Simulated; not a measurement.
Coulomb parameter of the 4d shell of neutral palladium in the model configuration [Kr] 4d8.5 5s1.5, as a second difference U = [E(n + 0.5) + E(n - 0.5) - 2 E(n)] / (0.5)^2 with all orbitals relaxed. "Bare": the charge of the atom changes with n. "Screened": the 5s shell takes up the change at fixed total charge, which measures U(4d,4d) + U(5s,5s) - 2 U(4d,5s). Calculated with a radial shooting solver on a logarithmic mesh with Libxc functionals: scalar-relativistic Kohn-Sham, PBE, spin-unpolarised, spherical densities, finite nucleus; Fermi nuclear charge, rms radius 4.5318 fm. Estimate both.

Answer. U(bare) = 10.393 eV, U(screened by 5s) = 1.922 eV, against the Slater integral F0(4d,4d) = 17.079 eV with frozen orbitals. The step up makes a negative ion, whose loosely bound charge lowers the bare value.

Time and hardware: 5 timed runs behind this needed 0.11 to 0.12 s of wall time each (median 0.11 s), on one thread (processor not recorded).
